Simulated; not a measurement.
`S[SiH2][CH2][GeH3]` → `[SH]`• + `[SiH2][CH2][GeH3]`• at 700 K and 1 bar (homolysis of the S–Si bond).

Gas-phase electronic energies from the program, PBE0-D4/def2-TZVP geometries. CCSD(T)/CBS adds triple-zeta CCSD(T) − MP2 to the extrapolated MP2 energy (def2 sets, frozen cores). This one scheme is used for every species. No spin–orbit coupling; open shells (•) take unrestricted orbitals. For Ge outer-core shells are correlated without core-valence functions, which leaves a few kJ/mol of doubt a bond. Scalar relativity is left out up to krypton. One conformer a species, not always the lowest.

```csv
species,CCSD(T)/CBS energy (Eh),H − E (kJ/mol),S (J/(mol·K))
`S[SiH2][CH2][GeH3]`,-2805.86196,293.9,515.8
`[SH]`•,-398.31908,36.7,223.0
`[SiH2][CH2][GeH3]`•,-2407.39365,245.1,449.4
```

H − E and S are ideal-gas, rigid-rotor, harmonic terms from PBE0-D4/def2-TZVP, for one conformer and one mirror image of each species, with the whole ground term of open shells counted as degenerate. 1 Eh = 2625.50 kJ/mol, R = 8.31446 J/(mol·K).

**Question.** By hand: ΔE, ΔH, ΔS and ΔG.

**Answer.** ΔE = (-398.31908) + (-2407.39365) − (-2805.86196) = 0.14923 Eh = 391.8 kJ/mol. Δ(H − E) = 36.7 + 245.1 − 293.9 = -12.1, so ΔH = 379.7 kJ/mol. ΔS = 223.0 + 449.4 − 515.8 = 156.6 J/(mol·K). ΔG = 379.7 − 700 × (156.6)/1000 = 270.1 kJ/mol.

**Question.** By hand: the equilibrium constant, and the temperature at which ΔG would vanish if ΔH and ΔS stayed fixed.

**Answer.** log₁₀ K = −ΔG/(RT ln 10) = -20.2. ΔG = 0 at ΔH/ΔS = 2425 K.

The number of gas molecules changes by +1, which sets the sign of ΔS. A doubt of 5 kJ/mol in ΔE shifts log₁₀ K by 0.4 here. Other conformers and mirror images would add mixing entropy, several J/(mol·K) or more a flexible species. Modes under 60 cm⁻¹, often nearly free rotors, make the harmonic entropy too high. These are equilibria of isolated gas molecules and say nothing of rates. Largest T1 diagnostic: 0.013 (customary marks: 0.02 for closed shells, 0.045 for open ones).

Wall-clock times of runs on species here (2 to 12 atoms): PBE0-D4/def2-TZVP relaxation (3 runs), 1.9 to 27 s each; PBE0-D4/def2-TZVP vibrational analysis (3 runs), 3.9 s to 3 min each. They ran on 2 to 4 threads of AMD EPYC 7R13 or Intel Xeon Platinum 8581C. The hosts were shared, and the program was a development build.
